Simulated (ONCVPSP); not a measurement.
# What one change does to a pseudopotential (protactinium (Pa), ONCV)

ONCVPSP 4.0.1 input, shortened (lines: element, Z, core and valence counts, functional; n l f; lmax; l rc ep ncon nbas qcut; lloc lpopt rc5 dvloc0; l nproj debl; icmod fcfact rcfact), PBE, scalar-relativistic:

```
  Pa 91.00   12    7        4      upf
    1    0    2.00
    2    0    2.00
    2    1    6.00
    3    0    2.00
    3    1    6.00
    3    2   10.00
    4    0    2.00
    4    1    6.00
    4    2   10.00
    4    3   14.00
    5    0    2.00
    5    1    6.00
    5    2   10.00
    5    3    2.00
    6    0    2.00
    6    1    6.00
    6    2    1.00
    7    0    1.75
    7    1    0.25
    3
    0    2.20    0.00    4    7    4.80
    1    3.10    0.00    4    7    5.70
    2    1.40    0.00    5   10   10.20
    3    1.20    0.00    4    8    9.40
    4    5    0.90    1.00
    0    2    1.70
    1    2    2.30
    2    2    1.60
    3    1    2.10
    2    0.60    1.00
```

Change: all radii but the core radius scaled by about 1.28 (s 2.82, p 3.98, d 1.80, f 1.54 bohr); local potential polynomial inside 1.16 bohr (lpopt 5, dvloc0 1 Ha).

Cutoffs: the cutoffs (Ha) at which the residual kinetic energy of the hardest occupied pseudo-wave falls to 1 and 0.1 mHa per electron; they do not see the model core or the augmentation charge, which bear on the density cutoff. Errors are all-electron minus pseudo energies relative to the spin-unpolarised reference configuration.

Task: What does the change do?

Result: The potential gets softer (68 Ha and 174 Ha → 38 Ha and 44 Ha); both files keep a bound ghost (p, s); the errors of the 4 common tests hardly move. A larger radius leaves more room for a smooth pseudo-wave, so fewer plane waves are needed.

| quantity | base | changed |
| --- | --- | --- |
| cutoff, loose | 68 Ha | 38 Ha |
| cutoff, tight | 174 Ha | 44 Ha |
| loose cutoff by channel | s 9.7 Ha, p 6.5 Ha, d 41 Ha, f 68 Ha | s 6.8 Ha, p 5.0 Ha, d 37 Ha, f 38 Ha |
| bound ghosts | s, p | s, p |
| GHOST(+) flags under 300 eV | s at 84.4 eV | none |
| error for 5d10 5f2 6s2 6p6 6d1 7s2 7p0, meV [ΔE -0.75 eV] | +0.4 | +0.4 |
| error for 5d10 5f2 6s2 6p6 6d1 7s1 7p0, meV [ΔE 5.83 eV] | -3.2 | -3.2 |
| error for 5d10 5f2 6s2 6p6 6d1 7s0 7p0, meV [ΔE 17.66 eV] | -8.4 | -7.8 |
| error for 5d10 5f2 6s2 6p6 6d1 7s0 7p1, meV [ΔE 9.71 eV] | -4.7 | -5.0 |
| rms error of d²Exc/dni dnj with the model core, mHa | 0.88 | 1.49 |

 A true bound ghost makes a file unfit for plane-wave use even where its test errors are small: the radial tests pick states by their node count and pass the ghost by.

Cost: two timed runs behind this took 14 s of wall time each, on one thread (processor not recorded).
